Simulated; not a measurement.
Compare A (`CN1BC1`) with its isomer B (`B/C=N/C`).

Computed with an electronic-structure code on PBE0-D4/def2-TZVP structures; ΔE is electronic, products minus reactants. CBS: MP2 limit from def2 TZ/QZ plus the TZ coupled-cluster correction, frozen cores. Functionals use def2-TZVPP. B3LYP here is the variant with VWN-RPA as its local correlation; programs differ in this.

Task: Which isomer does CCSD(T)/CBS put lower? Give the gap. (Estimate.)

Result: the program gave: A, by 59.1 kJ/mol.

Task: Give E(B) − E(A) in kJ/mol with ωB97M-V, PBE0-D4, CCSD(T)/def2-TZVPP, r2SCAN-D4, B3LYP-D4, LDA (SPW92), BLYP-D4. (Estimate.)

Result: The calculation gave: ωB97M-V 67.7, PBE0-D4 77.3, CCSD(T)/def2-TZVPP 54.5, r2SCAN-D4 69.3, B3LYP-D4 56.0, LDA (SPW92) 102.8, BLYP-D4 49.8. None reverses the order clearly.

Task: Does the order hold for the free energy at 298.15 K (harmonic terms from PBE0-D4)? (An estimate is asked.)

Result: Computed: Yes: G(B) − G(A) = +47.6 kJ/mol.

Largest T1 diagnostic: 0.013.

From r2SCAN to r2SCAN0 (25 % exact exchange), in def2-TZVPP and without D4, E(B) − E(A) moves by +5.2 kJ/mol. Leaving LDA and LC-ωPBE aside and taking each functional with its dispersion term where it has one, the values spread over 27.5 kJ/mol, from BLYP-D4 to PBE0-D4. LDA lies +29.1 kJ/mol from PBE without D4.

Wall times of runs on species here (10 atoms): BLYP-D4/def2-TZVPP single point (2 runs), 2 to 2.1 s each; B3LYP-D4/def2-TZVPP single point (2 runs), 3.3 to 3.4 s each; wB97M-V/def2-TZVPP single point (2 runs), 9 to 11 s each; PBE0-D4/def2-TZVP vibrational analysis (2 runs), 92 s to 1.7 min each. They ran on 2 threads of Arm Neoverse V2. The hosts were shared, and the program was a development build.
